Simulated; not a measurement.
Relative energy of two structures of GaHKOSi−

Structure X: a singlet given by its coordinates. Structure Y: a triplet given by its coordinates. Both are isolated ions in the gas phase, relaxed with PBE0-D3(BJ)/def2-SVPD.

X (Å):

```yaml
atoms:
  - { symbol: Ga, position_ang: [0.8385, -0.6293, -0.3757] }
  - { symbol: K, position_ang: [1.1933, 3.5512, -0.3309] }
  - { symbol: O, position_ang: [0.8686, 1.1794, -0.9892] }
  - { symbol: Si, position_ang: [-0.8960, 1.2389, -0.6972] }
  - { symbol: H, position_ang: [-1.4330, 1.1857, -2.1564] }
```

Close contacts (Å): Ga1–O3 1.91, Ga1–Si4 2.57, K2–O3 2.48, K2–Si4 3.14, O3–Si4 1.79, Si4–H5 1.56.

Y (Å):

```yaml
atoms:
  - { symbol: Ga, position_ang: [0.0087, 1.2304, -1.7398] }
  - { symbol: K, position_ang: [-0.4517, -2.7895, -0.7177] }
  - { symbol: O, position_ang: [0.5123, -0.6040, -1.6060] }
  - { symbol: Si, position_ang: [1.9614, -0.2919, -0.6556] }
  - { symbol: H, position_ang: [1.6045, 1.3087, -0.5392] }
```

Close contacts (Å): Ga1–O3 1.91, Ga1–Si4 2.70, K2–O3 2.55, K2–Si4 3.47, O3–Si4 1.76, Ga1–H5 2.00, Si4–H5 1.64.

Q: Estimate which is lower in electronic energy at CCSD(T)/def2-SVPD + ΔMP2/def2-TZVPPD, and by roughly how much.

A: The CCSD(T)/def2-SVPD + ΔMP2/def2-TZVPPD calculation puts structure Y lower, by 3.5 kcal/mol.

How the difference moves with the method:

| level | geometry | E(Y) − E(X) (kcal/mol) | departure from the last row (kcal/mol) | job, with rough time for the two |
| --- | --- | --- | --- | --- |
| PBE0-D3(BJ)/def2-SVPD | PBE0-D3(BJ)/def2-SVPD | −7.5 | −3.9 | optimisation, 2.9 min |
| HF/def2-SVPD | PBE0-D3(BJ)/def2-SVPD | −30.9 | −27.3 | part of the CCSD(T) run |
| MP2/def2-SVPD | PBE0-D3(BJ)/def2-SVPD | −5.0 | −1.5 | part of the CCSD(T) run |
| CCSD(T)/def2-SVPD | PBE0-D3(BJ)/def2-SVPD | −4.4 | −0.9 | single point |
| CCSD(T)/def2-SVPD + ΔMP2/def2-TZVPPD | PBE0-D3(BJ)/def2-SVPD | −3.5 |  | single point, 2.5 min |

None of the levels shown reverses the order. The largest departure from CCSD(T)/def2-SVPD + ΔMP2/def2-TZVPPD is that of HF/def2-SVPD, 27.3 kcal/mol. Levels run at GFN2-xTB geometries aren't shown. The last row adds to CCSD(T) the change of the MP2 difference between the two basis sets, here +0.9 kcal/mol.

With harmonic frequencies from PBE0-D3(BJ)/def2-SVPD (ideal gas, rigid rotor, one conformer each, 298.15 K, 1 atm): on the last row, ΔE + ΔZPE = −3.7 kcal/mol. A mode under 50 cm⁻¹ makes harmonic enthalpies and free energies unreliable, so none is given.

The T1 diagnostic of structure X is large, so the coupled-cluster value is less sure. Open shells are spin-unrestricted. The closed-shell singlet above a triplet ground state is poorly described by one determinant. The correlated steps freeze 20 core orbitals; the filled d shell of Ga is correlated; the last core shell of K is correlated, in a basis made for valence electrons. ΔG holds the spin degeneracy. Codes used: unnamed code; the last row on 2 threads of Arm Neoverse V1 on a shared host.
